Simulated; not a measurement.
Task: Ionisation ladder of thorium, from Th+ to Th3+. Each ion is in the ground configuration listed by NIST, and IE = E(next ion) - E(this ion). Method: Dirac Kohn-Sham, BLYP, spin-unpolarised, spherical densities, finite nucleus; open shells are shared between the two j in proportion to 2j + 1; Fermi nuclear charge, rms radius 5.7848 fm; computed with a radial shooting solver on a logarithmic mesh with Libxc functionals.

| species | configuration | IE, Delta-SCF (eV) | <r> HOMO (bohr) |
|---|---|---|---|
| Th+ | [Rn] 6d1 7s2 | 12.328 | 2.92 |
| Th2+ | [Rn] 5f1 6d1 | 17.467 | 1.70 |
| Th3+ | [Rn] 5f1 | ? | 1.61 |

Estimate the withheld Delta-SCF values.

Result: Th3+: 28.828 eV (NIST 28.65).

Beside tabulated values, note that spin-unpolarised runs miss the spin-polarisation part of the exchange energy of open shells.

Timing: 4 timed runs behind this took 0.16 to 2.8 s of wall time each, on one thread (processor not recorded).
